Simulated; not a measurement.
Calculated with an electronic-structure code (gas phase, PBE0-D4/def2-TZVP geometries, no zero-point term in ΔE). CBS: MP2 limit from def2 TZ/QZ plus the TZ coupled-cluster correction, frozen cores. DFT in def2-TZVPP. def2 core potentials past Kr. For I outer-core shells are correlated without core-valence functions, which leaves a few kJ/mol of doubt a bond.

`C[Si](Cl)(Cl)I` + `C[Si](F)(F)I` → `Cl[Si](Cl)(I)I` + `C[Si](C)(F)F`  (redistribution)

```
  level  ΔE (kJ/mol)
ωB97M-V         15.9
LC-ωPBE         16.3
```

(1) What does CCSD(T)/CBS give? (Estimate.)

(2) What do rigid-rotor, harmonic-oscillator terms from PBE0-D4/def2-TZVP frequencies (298.15 K, 1 bar) make of the CCSD(T)/CBS value? (An estimate is asked.)

Largest T1 diagnostic among the species: 0.011.

## Answers

(1) Computed: +12.8 kJ/mol. The listed levels differ from it by 3.1, 3.5 kJ/mol.

(2) The program gave: ΔZPE = -1.1 kJ/mol, ΔH = +12.2 kJ/mol, ΔS = -10 J/(mol·K), ΔG = +15.2 kJ/mol.

In def2-TZVPP, CCSD(T) changes the Hartree–Fock value by −5.3 kJ/mol (the triples alone add −0.8 kJ/mol) and MP2 changes it by −7.9 kJ/mol. Leaving LDA and LC-ωPBE aside and taking each functional with its dispersion term where it has one, the values, not all of them listed here, spread over 5.3 kJ/mol, from BLYP-D4 to ωB97X-V.

CCSD(T)/CBS has its own doubt, a few kJ/mol and more with outer-core shells, so smaller differences from it don't rank the levels.

Wall times of runs on species here (5 to 11 atoms): BLYP-D4/def2-TZVPP single point (4 runs), 0.8 to 2.2 s each; wB97X-V/def2-TZVPP single point (4 runs), 3.2 to 11 s each; wB97M-V/def2-TZVPP single point (4 runs), 4.3 to 16 s each; CCSD(T)/def2-TZVPP single point (4 runs), 66 s to 4.6 min each. They ran on 4 threads of various AMD EPYC, Arm Neoverse and Intel Xeon processors. The hosts were shared with other jobs. The program was a development build.
